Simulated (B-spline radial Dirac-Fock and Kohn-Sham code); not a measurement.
# Photoelectron lines of U⁺ at 75.3 eV

System: U⁺, configuration [Rn] 5f3 7s2.

Calculated with a radial finite-basis atomic code, using Dirac-Hartree-Slater photoionisation with all multipoles and Dirac-Fock thresholds. The asymmetry parameter β is from the dipole term alone. Kinetic energies are from the vacuum level. Open shells are spread statistically over j, without multiplet splitting.

The last column is dσ/dΩ = σ/(4π) · [1 + β P₂(cos θ)] at θ = 0° from the polarisation vector of linearly polarised light.

```tsv
subshell	electrons	binding (eV)	kinetic (eV)	σ (kb)	β	dσ/dΩ (kb/sr)
5f5/2	1.29	14.50	60.80	2080	0.45	241
5f7/2	1.71	13.75	61.55	?	?	?
6s	2	63.52	11.78	123	-0.83	1.62
6p1/2	2	41.92	33.38	678	1.77	149
6p3/2	4	32.58	42.72	504	0.91	76.8
7s	2	11.20	64.10	21.7	0.14	1.97
```

**Question.** What are σ and β for 5f7/2?

**Answer.** σ = 2640 kb, the largest of all subshells and 44 % of the total, and β = 0.46, which gives dσ/dΩ = 307 kb/sr.

At such low photon energies correlation between channels can change these cross sections by tens of per cent.
